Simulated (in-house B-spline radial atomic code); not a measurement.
Radial electron density of Es III (Es2+), [Rn] 5f11. Method: scalar-relativistic (X2C) RPBE, spin-polarised, spherical fractional occupations, Fermi nucleus of rms radius 5.85048 fm. Calculated with a radial B-spline atomic code at the basis-set limit.

One-electron X2C: radii and densities carry no picture-change correction, so inner-shell <1/r> comes out high (for 1s by about 2 % at Z = 33, 5 % at 54, 10 % at 75, 30 % at 118) and <r> low.

Columns: r (bohr), 4πr²n(r) (electrons per bohr), bar.

```
0.000202     10.2 ##
0.000251     13.2 ###
0.000312    16.92 ####
0.000388    21.54 #####
0.000483    27.24 ######
0.000601    34.21 ########
0.000747    42.59 #########
0.000929    52.63 ############
 0.00115    64.15 ##############
 0.00144     78.1 #################
 0.00179    93.17 #####################
 0.00222    109.1 ########################
 0.00276    125.4 ############################
 0.00343    140.4 ###############################
 0.00427    152.5 ##################################
 0.00531    159.5 ###################################
  0.0066    159.9 ###################################
 0.00821    153.3 ##################################
  0.0102    141.8 ###############################
  0.0127    130.6 #############################
  0.0158    127.2 ############################
  0.0196    137.7 ##############################
  0.0244    162.1 ####################################
  0.0303    188.5 ##########################################
  0.0377    199.5 ############################################
  0.0469    185.3 #########################################
  0.0583    161.5 ####################################
  0.0725    158.4 ###################################
  0.0902    181.9 ########################################
   0.112    193.1 ###########################################
   0.139    162.5 ####################################
   0.173    126.2 ############################
   0.216    131.9 #############################
   0.268    143.9 ################################
   0.333    112.2 #########################
   0.415    66.23 ###############
   0.516    50.67 ###########
   0.641    48.84 ###########
   0.797    38.42 ########
   0.991    25.79 ######
    1.23    17.54 ####
    1.53    11.26 ##
    1.91    5.743 #
    2.37    2.196 
    2.95   0.5956 
    3.67   0.1167 
    4.56  0.01556 
    5.67 0.001402
```

On this grid the curve has 4 maxima, near 0.0066, 0.0377, 0.112, 0.268 bohr.

The 6p up radial function P(r) = rR(r), positive near the nucleus:

```csv
r (bohr),P
0.000312,0.001036
0.000483,0.00181
0.000747,0.003182
0.00115,0.005635
0.00179,0.01025
0.00276,0.01853
0.00427,0.03347
0.0066,0.05897
0.0102,0.0985
0.0158,0.1485
0.0244,0.1817
0.0377,0.1359
0.0583,-0.04412
0.0902,-0.2337
0.139,-0.08471
0.216,0.3089
0.333,0.06193
0.516,-0.4851
0.797,0.07486
1.23,0.8786
1.91,0.7288
2.95,0.2333
4.56,0.02641
```

Timing: the run behind this took 0.37 s on one thread (processor not recorded).
